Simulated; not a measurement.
Si6C3, relaxed as a singlet with RKS B3LYP-D4/def2-SVP, starting from the GFN1-xTB geometry. Force threshold 0.02 eV/Å.

The restricted singlet is unstable towards broken spin symmetry in Hartree–Fock (as tested in another run); at B3LYP-D4/def2-SVP this wasn't settled. Another isomer (singlet) lies 0.63 eV lower at PBE0-D4/def2-TZVP; other spin states weren't run for this one.

Start:

```xyz
9

Si    1.322   -1.837   -0.636
Si   -2.239   -0.539   -0.723
Si   -0.890   -2.516   -0.715
Si    2.254   -0.128    0.679
Si    1.354    1.964    1.427
Si   -1.635    1.789   -0.661
C    -0.102    1.702    0.325
C     0.416    0.295    0.386
C    -0.479   -0.730   -0.082
```

Q: Estimate the energy that the relaxation releases and the steps that it takes.

A: 0.49 eV, in 12 steps; 47 s on 4 threads of Arm Neoverse V1 on a shared host. No frequencies were taken in this run, so the end may be a saddle point.

Q: Does the start keep its bonding?

A: By distances, no bond broke or formed. The bond that changes most is Si2–Si3, from 2.39 to 2.55 Å (atoms count from 1).

Q: Predict the relaxed structure.

A: 
Cartesian coordinates in Å:
```
Si 1.354 -1.601 -0.901
Si -2.358 -0.511 -0.536
Si -0.809 -2.536 -0.430
Si 2.268 -0.166 0.668
Si 1.093 1.827 1.656
Si -1.426 1.811 -0.851
C 0.029 1.652 0.203
C 0.425 0.252 0.287
C -0.577 -0.726 -0.096
```
Bond lengths: 6 × C–Si 1.80 to 2.19 Å; 5 × Si–Si 2.31 to 2.55 Å; 2 × C–C 1.45 to 1.46 Å.
